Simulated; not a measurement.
Relaxation path of Pb3S3 (start arrangement: planar triangle, atoms in the order Pb-S-Pb-S-Pb-S). Method: PBE0-D3(BJ)/def2-TZVP with def2 ECPs, restricted.

```xyz
6

Pb    -2.4772    -1.4327     0.0000
S      0.0000    -1.4327     0.0000
Pb     2.4772    -1.4327     0.0000
S      1.2386     0.7225     0.0000
Pb     0.0000     2.8529     0.0000
S     -1.2386     0.7225     0.0000
```
Charge 0, spin multiplicity 1.

Energy above the end point at the optimiser's evaluations (trial steps that it rejected included):

```
evaluation  kcal/mol
----------  --------
1             142.65
2              98.12
3              64.03
4              29.96
5               7.74
6               0.21
7               0.01
8               0.00
```

Distances along the way (Å):

```tsv
evaluation	S2–S4	S2–S6	S4–S6
1	2.49	2.49	2.48
2	2.82	2.82	2.81
3	3.15	3.15	3.14
5	3.82	3.82	3.81
6	4.15	4.15	4.15
8	4.17	4.17	4.17
```

Outcome: the atoms rearrange to a network that is planar, 6 bonds (3 Pb with 2 neighbours, 3 S with 2 neighbours); not proven a minimum (small imaginary modes left: 29i, 28i cm⁻¹) (D3h). Spin–orbit coupling is left out, which matters for heavy atoms. The multiplicity was held at 1; other spin states were not compared, and one may lie lower. Another start of this set ends 20.0 kcal/mol lower at this level (three-dimensional, 8 bonds (1 Pb with 2 neighbours, 2 Pb with 3 neighbours, 1 S with 2 neighbours, 2 S with 3 neighbours); C2v).
